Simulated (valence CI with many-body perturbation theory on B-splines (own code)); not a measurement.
# Energy levels of Ts XIII

Level of theory: configuration interaction combined with many-body perturbation theory (CI+MBPT): five valence electrons over a frozen Dirac-Fock core [Rn] 5f14, radial functions for each j: 7 s, 7 p, 8 d, 6 f, 4 g, 1 h, with the one-electron correlation potential Σ1, the two-electron term Σ2, the three-electron term Σ3, Breit, model QED; selected CI, second order for the rest, scaled by the run's own slope (own B-spline code, finite nucleus).

No measured spectrum was set against this ion. As an estimate, terms of the open shell hold to 2 to 4 % of their energy, and close levels can change places. Among the levels kept, up to 1200 cm⁻¹ of a level comes from second order outside the variational space, and about a tenth of that is noise between levels of different J, which matters for small intervals. Excitations out of the core, of the other parity, are not computed and may begin above about 47.8 eV (a cautious bound); beyond it only levels of the ground parity were kept, without lifetimes. The start configuration was taken from a lighter ion of the sequence.

Levels 46 to 90 of 123, with energies above the lowest level, (6d3/2^4 6d5/2) J=5/2. "Leading %" is the weight of the configuration and term that name the level; weights of strongly mixed levels are sums over their largest components and can fall short. In the jj column 3d3/2^4 stands for four electrons in 3d with j = 3/2.

```csv
No.,Configuration,Term,J,E (cm⁻¹),Leading %,g,Leading jj,Second component
46,6d5,2D,5/2,265840,40,1.156,6d5/2^5 (92 %),23 % 6d5 2F
47,6d4 7s,6D,5/2,279230,40,1.413,6d3/2^2 6d5/2^2 7s (82 %),17 % 6d4 7s 2D
48,6d4 7s,6D,9/2,281060,36,1.240,6d3/2^2 6d5/2^2 7s (93 %),35 % 6d4 7s 4H
49,6d4 7s,6D,7/2,282410,44,1.285,6d3/2^2 6d5/2^2 7s (83 %),19 % 6d4 7s 4G
50,6d4 7s,6D,1/2,282450,38,2.240,6d3/2^2 6d5/2^2 7s (90 %),24 % 6d4 7s 4P
51,6d4 7s,4H,11/2,289730,62,1.165,6d3/2^2 6d5/2^2 7s (98 %),30 % 6d4 7s 4G
52,6d4 7s,4F,3/2,290390,24,1.142,6d3/2^2 6d5/2^2 7s (91 %),20 % 6d4 7s 6D
53,6d4 7s,4H,7/2,294610,32,1.054,6d3/2^2 6d5/2^2 7s (97 %),19 % 6d4 7s 4D
54,6d4 7s,4H,13/2,295670,53,1.159,6d3/2^2 6d5/2^2 7s (97 %),46 % 6d4 7s 2I
55,6d4 7s,4D,5/2,297650,46,1.082,6d3/2^2 6d5/2^2 7s (96 %),35 % 6d4 7s 4G
56,6d4 7s,4D,3/2,297920,62,1.351,6d3/2^2 6d5/2^2 7s (97 %),30 % 6d4 7s 4P
57,6d4 7s,4F,5/2,300250,46,1.170,6d3/2^2 6d5/2^2 7s (95 %),26 % 6d4 7s 4D
58,6d4 7s,2H,9/2,300870,34,1.068,6d3/2^2 6d5/2^2 7s (95 %),25 % 6d4 7s 4G
59,6d4 7s,4D,1/2,303820,68,0.375,6d3/2^2 6d5/2^2 7s (96 %),20 % 6d4 7s 2P
60,6d4 7s,2F,7/2,303900,34,1.184,6d3/2^2 6d5/2^2 7s (95 %),27 % 6d4 7s 4D
61,6d4 7s,2G,9/2,305260,47,1.101,6d3/2^2 6d5/2^2 7s (94 %),21 % 6d4 7s 4G
62,6d4 7s,2I,11/2,306140,54,1.010,6d3/2^2 6d5/2^2 7s (98 %),37 % 6d4 7s 2H
63,6d4 7p,4D°,1/2,306720,37,0.700,6d3/2^4 7p1/2 (97 %),25 % 6d4 7p 2P°
64,6d4 7s,2G,7/2,310340,68,0.962,6d3/2^2 6d5/2^2 7s (94 %),14 % 6d4 7s 4G
65,6d4 7s,2D,3/2,312090,29,0.970,6d3/2^2 6d5/2^2 7s (86 %),28 % 6d4 7s 2P
66,6d4 7s,2F,5/2,312380,43,1.062,6d3/2^2 6d5/2^2 7s (93 %),18 % 6d4 7s 4P
67,6d4 7s,4F,3/2,319260,58,0.666,6d3/2^2 6d5/2^2 7s (94 %),22 % 6d4 7s 2D
68,6d4 7s,4F,9/2,319360,65,1.276,6d3/2^2 6d5/2^2 7s (92 %),22 % 6d4 7s 2G
69,6d4 7s,4P,5/2,320100,36,1.255,6d3/2^2 6d5/2^2 7s (93 %),19 % 6d4 7s 2F
70,6d4 7s,2F,7/2,332370,37,1.114,6d3/2^2 6d5/2^2 7s (91 %),29 % 6d4 7s 2G
71,6d4 7s,2D,5/2,336360,40,1.260,6d3/2^2 6d5/2^2 7s (87 %),23 % 6d4 7s 4P
72,6d4 7s,2D,3/2,342490,37,1.110,6d3/2^2 6d5/2^2 7s (89 %),27 % 6d4 7s 2P
73,6d4 7s,6D,9/2,349100,27,1.234,6d3/2 6d5/2^3 7s (86 %),23 % 6d4 7s 2G
74,6d4 7s,4F,7/2,350280,29,1.281,6d3/2 6d5/2^3 7s (86 %),22 % 6d4 7s 6D
75,6d4 7s,4P,1/2,353050,49,2.131,6d3/2^2 6d5/2^2 7s (71 %),36 % 6d4 7s 2S
76,6d4 7s,4G,11/2,356250,59,1.203,6d3/2 6d5/2^3 7s (98 %),32 % 6d4 7s 4H
77,6d4 7p,4P°,1/2,357080,38,1.718,6d3/2^3 6d5/2 7p1/2 (97 %),19 % 6d4 7p 6F°
78,6d4 7s,2I,13/2,360200,53,1.148,6d3/2 6d5/2^3 7s (97 %),46 % 6d4 7s 4H
79,6d4 7s,2D,3/2,361220,28,1.283,6d3/2 6d5/2^3 7s (88 %),28 % 6d4 7s 4P
80,6d4 7s,4D,1/2,361810,55,0.757,6d3/2 6d5/2^3 7s (92 %),21 % 6d4 7s 2P
81,6d4 7s,4D,5/2,362300,29,1.064,6d3/2 6d5/2^3 7s (95 %),26 % 6d4 7s 2F
82,6d4 7s,4D,7/2,363040,41,1.104,6d3/2 6d5/2^3 7s (97 %),24 % 6d4 7s 2G
83,6d4 7p,6F°,3/2,363370,38,1.123,6d3/2^3 6d5/2 7p1/2 (96 %),34 % 6d4 7p 4D°
84,6d4 7s,4P,5/2,369620,35,1.228,6d3/2 6d5/2^3 7s (89 %),26 % 6d4 7s 4F
85,6d4 7s,2G,9/2,371240,52,1.081,6d3/2 6d5/2^3 7s (95 %),18 % 6d4 7s 2H
86,6d4 7s,2H,11/2,371590,56,1.039,6d3/2 6d5/2^3 7s (98 %),35 % 6d4 7s 2I
87,6d4 7s,4D,7/2,372330,30,1.193,6d3/2 6d5/2^3 7s (96 %),24 % 6d4 7s 2F
88,6d4 7s,4F,3/2,373850,38,0.873,6d3/2 6d5/2^3 7s (96 %),28 % 6d4 7s 2P
89,6d4 7p,4F°,5/2,375590,20,1.076,6d3/2^3 6d5/2 7p1/2 (92 %),19 % 6d4 7p 6F°
90,6d4 7p,2H°,9/2,375820,24,1.032,6d3/2^3 6d5/2 7p1/2 (97 %),16 % 6d4 7p 4I°
```

Where two levels of one J and parity lie close, their mixing, g and order are uncertain.

Cost: the calculation behind this took 23 min of wall time on one thread of Intel Xeon at 2.3 GHz. The host was shared with other jobs, which can slow a run.
